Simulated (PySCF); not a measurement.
Cl2Sn, charge +1, doublet, at a GFN2-xTB geometry (such geometries of metal compounds can be far from the true shape) (a state made from the parent by changing its charge; the spin is typed, not shown lowest) (core potentials on Sn).

Input for PySCF:
```python
from pyscf import gto, scf, dft
import numpy

mol = gto.M(
    atom='''
Sn    0.00755256   -0.00709993    0.44602132
Cl    1.31419946    1.64977004   -0.65225992
Cl   -1.33641287   -1.62888789   -0.65956749
''',
    basis='def2-tzvpd',
    ecp={'Sn': 'def2-tzvpd'},
    charge=1,
    spin=1,
    verbose=4,
)
print('smallest overlap eigenvalue', numpy.linalg.eigvalsh(mol.intor('int1e_ovlp'))[0])

mf = dft.UKS(mol)
mf.xc = 'tpss'
mf = mf.density_fit(auxbasis='def2-universal-jkfit')
mf.kernel()
```

Task: What is the computed HOMO energy (PySCF with DF-TPSS/def2-TZVPD)?

Result: -13.29 eV

Task: Predict the number of basis functions from DF-TPSS/def2-TZVPD.

Result: 148

Task: Estimate the Mulliken (on the basis functions themselves) charges in atom order that DF-TPSS/def2-TZVPD returns for this input.

Result: Sn1 1.26, Cl2 -0.13, Cl3 -0.13

These values belong to the state on which the SCF converged, which isn't shown to be the lowest.

Task: Roughly what does it cost on one core?

Result: roughly 30 core-seconds.
